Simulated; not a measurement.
Values are calculated unless marked as measured or tabulated.
Q: The mean radii <r> (bohr) of the occupied orbitals of an atom or ion are listed with their occupations. Level of theory: Dirac Kohn-Sham, PBE, spin-unpolarised, spherical densities, finite nucleus; Fermi nuclear charge, rms radius of each element as measured or else 0.836 A^(1/3) + 0.57 fm (a radial shooting solver on a logarithmic mesh with Libxc functionals).

orbital  occ.      <r>
1s1/2       2  0.01344
2s1/2       2  0.05562
2p1/2       2  0.04494
2p3/2       4  0.05531
3s1/2       2   0.1448
3p1/2       2   0.1359
3p3/2       4   0.1546
3d3/2       4   0.1332
3d5/2       6   0.1387
4s1/2       2   0.3146
4p1/2       2   0.3126
4p3/2       4   0.3493
4d3/2       4   0.3456
4d5/2       6   0.3566
4f5/2       6   0.3448
4f7/2       8   0.3502
5s1/2       2   0.6539
5p1/2       2   0.6792
5p3/2       4   0.7582
5d3/2       4   0.8469
5d5/2       6   0.8749
6s1/2       2    1.442
6p1/2       2    1.612
6p3/2       4    1.852
5f5/2       4    1.389
7s1/2       1    3.723
6d3/2       1    2.853

Name the element and its charge. Open shells, if any, fill j = l - 1/2 first.

A: Z = 93, neptunium, charge +1: Np+ in [Rn] 5f4 6d1 7s1. The 1s radius gives Z: for a bare nucleus <r> = (2 gamma + 1)/(2Z) with gamma = sqrt(1 - (Z/c)^2), 0.01327 bohr for Z = 93, and screening makes it slightly larger (0.01344 here). The occupations add up to 92, and the charge is Z minus that.

Timing: the calculation behind this took 0.23 s of wall time on one thread (processor not recorded).
